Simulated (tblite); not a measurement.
A tight-binding relaxation on `C=C[Si@@H](BN(C)C)[SiH2]N`.

Computed with GFN2-xTB geometry optimisation, gas phase (tblite 0.8.0). Start geometry: from a force field or distance geometry. The command runs a driver script over a list of jobs; the input below is this job's line of settings and its coordinates in Å.

Command:
```bash
OMP_NUM_THREADS=1 python probes_run.py task.json out
```

Input:
```
{"job": {"kind": "relax", "xc": "GFN2-xTB", "basis": "xTB"}, "charge": 0, "multiplicity": 1}
C     -3.114900    -2.226900    -0.654200
C     -1.819500    -2.047700    -0.820600
Si    -0.861500    -0.690800    -0.006300
B      0.966800    -0.798800    -0.695600
N      1.956700     0.068000    -0.006700
C      2.074300     0.025200     1.383800
C      3.011200     0.605100    -0.783000
Si    -1.798500     1.228300    -0.679600
N     -1.534400     2.576800     0.425300
H     -3.578800    -3.078000    -1.179500
H     -3.754100    -1.591600    -0.051200
H     -1.283700    -2.760000    -1.444600
H     -0.869800    -0.808400     1.458000
H      1.042700    -0.860000    -1.886800
H      1.432200     0.799100     1.845300
H      3.138500     0.193200     1.689600
H      1.701300    -0.951500     1.746000
H      2.684600     1.530200    -1.272700
H      3.892300     0.767600    -0.140800
H      3.287400    -0.106800    -1.586400
H     -1.288700     1.585300    -2.017800
H     -3.254200     0.987800    -0.806500
H     -1.140500     2.307000     1.358600
H     -0.901200     3.266600    -0.033300
```

Output:
```
step      E/eV     max force
  0    -726.04663    4.625
  1    -726.45632    1.278
  2    -726.56646    1.033
  3    -726.67884    0.740
  4    -726.72900    0.669
  5    -726.77405    0.422
  6    -726.80004    0.319
  7    -726.82617    0.468
  8    -726.84548    0.433
  9    -726.86333    0.297
... (247 lines left out)
257    -727.27969    0.011
258    -727.27972    0.014
259    -727.27975    0.016
260    -727.27978    0.015
261    -727.27981    0.011
262    -727.27983    0.015
263    -727.27985    0.014
264    -727.27987    0.015
265    -727.27989    0.013
266    -727.27991    0.009
```

«max force» is the largest atomic force in eV/Å.

**Question.** From which step on does the largest force stay under 0.1 eV/Å, and how much energy is left to gain from there?

**Answer.** From step 178 (0.051 eV/Å), 18.9 meV above the end.

In short: energy lowered by 28.4 kcal/mol over 266 steps; largest atomic force 0.009 eV/Å at the end.

**Question.** Where do the atoms end?

**Answer.** 0.952 Å rms from the input after alignment:
```
atom  x, y, z in Å
C1    -2.6410   -2.8849   -0.6095
C2    -2.0171   -1.8461   -1.1395
Si3   -0.9449   -0.6003   -0.2040
B4     0.9294   -0.7098   -0.7932
N5     1.9612   -0.0535   -0.1538
C6     1.8283    0.7651    1.0302
C7     3.3372   -0.0806   -0.6038
Si8   -1.9529    1.4676   -0.5549
N9    -1.2838    2.5210    0.6523
H10   -3.2338   -3.5800   -1.1873
H11   -2.5852   -3.0870    0.4481
H12   -2.1073   -1.6958   -2.2106
H13   -1.1680   -0.9718    1.2267
H14    1.2299   -1.3205   -1.7565
H15    2.1176    1.7980    0.8134
H16    2.4791    0.3900    1.8269
H17    0.8024    0.7640    1.3822
H18    3.6839    0.9314   -0.8367
H19    3.9888   -0.4902    0.1750
H20    3.4298   -0.6955   -1.4945
H21   -1.5673    2.1564   -1.7964
H22   -3.4312    1.4821   -0.5623
H23   -1.3900    2.2528    1.6179
H24   -1.4767    3.5072    0.5714
```

**Question.** How long does this job take on an Arm Neoverse N1 with one thread, on a shared host?

**Answer.** About 5.4 s.
Labels such as C1 count atoms from 1, the log's own numbers from 0.
